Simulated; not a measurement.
Values are calculated unless marked as measured or tabulated.
Ionisation ladder of tantalum, from Ta I to Ta XXII. Each ion is in the ground configuration listed by NIST, and IE = E(next ion) - E(this ion). Code: a radial shooting solver on a logarithmic mesh with Libxc functionals. Model: non-relativistic Kohn-Sham, PBE, spin-polarised, spherical densities, point nucleus; open shells are filled with parallel spins first (spin-orbit coupling, left out, can overturn this in heavy ions); relativity is left out, which matters for an element this heavy.

species,configuration,E (hartree),"IE, Delta-SCF (eV)",-e(HOMO) (eV),HOMO,<r> HOMO (bohr),"IE, NIST (eV)",kind,error (eV)
Ta I,[Xe] 4f14 5d3 6s2,-14803.5309,6.499,4.062,6s down,3.78,7.550,exp.,-1.050
Ta II,[Xe] 4f14 5d3 6s1,-14803.2920,13.992,10.940,6s up,3.29,16.2,semi-emp.,-2.208
Ta III,[Xe] 4f14 5d3,-14802.7778,25.136,19.777,5d up,1.93,23,theory,+2.036
Ta IV,[Xe] 4f14 5d2,-14801.8541,36.574,30.687,5d up,1.81,35,theory,+1.574
Ta V,[Xe] 4f14 5d1,-14800.5100,48.907,42.610,5d up,1.71,48.27,semi-emp.,+0.635
Ta VI,[Xe] 4f14,-14798.7127,102.94,89.855,4f,0.612,94.01,semi-emp.,+8.9
Ta VII,[Xe] 4f13,-14794.9296,119.83,111.38,5p down,1.24,119,theory,+0.8
Ta VIII,[Kr] 4d10 4f13 5s2 5p5,-14790.5258,136.93,128.34,5p down,1.22,139,theory,-2.1
Ta IX,[Kr] 4d10 4f13 5s2 5p4,-14785.4936,154.26,145.56,5p down,1.20,159,theory,-4.7
Ta X,[Kr] 4d10 4f13 5s2 5p3,-14779.8248,176.82,167.62,5p up,1.18,180,theory,-3.2
Ta XI,[Kr] 4d10 4f13 5s2 5p2,-14773.3268,195.36,186.06,5p up,1.16,213,theory,-17.6
Ta XII,[Kr] 4d10 4f13 5s2 5p1,-14766.1474,214.06,204.69,5p up,1.14,235,theory,-20.9
Ta XIII,[Kr] 4d10 4f13 5s2,-14758.2808,262.62,246.06,4f down,0.569,262,theory,+0.6
Ta XIV,[Kr] 4d10 4f12 5s2,-14748.6296,296.70,275.45,5s down,1.05,304,theory,-7.3
Ta XV,[Kr] 4d10 4f11 5s2,-14737.7262,310.90,300.54,5s down,1.03,338,theory,-27.1
Ta XVI,[Kr] 4d10 4f11 5s1,-14726.3010,335.51,324.87,5s up,1.01,363,theory,-27.5
Ta XVII,[Kr] 4d10 4f11,-14713.9712,385.17,366.53,4f down,0.535,396,theory,-10.8
Ta XVIII,[Kr] 4d10 4f10,-14699.8164,423.28,404.02,4f down,0.524,439,theory,-15.7
Ta XIX,[Kr] 4d10 4f9,-14684.2613,462.59,442.73,4f down,0.514,482,theory,-19.4
Ta XX,[Kr] 4d10 4f8,-14667.2616,503.05,482.63,4f down,0.504,530,theory,-27.0
Ta XXI,[Kr] 4d10 4f7,-14648.7749,555.26,533.85,4f up,0.491,570,theory,-14.7
Ta XXII,[Kr] 4d10 4f6,-14628.3695,598.83,576.86,4f up,0.483,610,theory,-11.2

Reference values: NIST Atomic Spectra Database (exp. = measured, semi-emp. = semi-empirical, theory = theoretical value adopted there). Errors are taken from the NIST values before rounding. The ionisation energy per charge of the ion left behind rises most, in proportion, at Ta VI ([Xe] 4f14), from 9.781 to 17.157 eV. Against the entries that are not theoretical the mean signed error is -4.2 % and the largest -13.9 %. Relativity is left out here, which matters for elements this heavy. Open shells are spherical and high-spin; term and fine-structure splittings are not resolved.

Timing: 23 timed runs behind this needed 0.15 to 2.9 s of wall time each (median 0.19 s), on one thread (processor not recorded).
